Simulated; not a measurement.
Reaction R1 + R2 → P1, each structure at its B3LYP-D3(BJ)/def2-TZVP stationary point, reached from a drawn start (curvature not checked).
R1, OH (SMILES [OH]) (charge 0, multiplicity 2, Z-matrix in Å and degrees):
```
O
H 1 0.9767
```
R2: S atom, charge 0, multiplicity 3.
P1: HSO, with H bonded to S (SMILES [O]S), charge 0, multiplicity 2.

P less R. No zero-point or thermal terms; open shells are unrestricted; no spin–orbit coupling.

Cores are frozen in the correlated methods.

Programs: an electronic-structure code (Gaussian orbitals). No computed number here is a measurement.

PBE/def2-TZVPPD gives -3.995 eV for the reaction energy.

### Question
Predict the shift from PBE, with its sign, for: r2SCAN/def2-TZVPPD, PBE0/def2-TZVPPD, wB97M-V/def2-TZVPPD, B2PLYP/def2-TZVPPD, MP2/aug-cc-pV(Q+d)Z, CCSD(T)/aug-cc-pV(T+d)Z.

### Answer
r2SCAN/def2-TZVPPD 0.307; PBE0/def2-TZVPPD 0.421; wB97M-V/def2-TZVPPD 0.411; B2PLYP/def2-TZVPPD 0.525; MP2/aug-cc-pV(Q+d)Z 0.463; CCSD(T)/aug-cc-pV(T+d)Z 0.705 eV. 6 of 6 lie above PBE; the widest gap is to CCSD(T)/aug-cc-pV(T+d)Z. Part of that gap comes from the triple-zeta basis, which is short of the basis limit and underbinds the S–O bond; a larger basis would make the CCSD(T) reaction energy more negative and narrow the gap.

The program is a first-principles code.
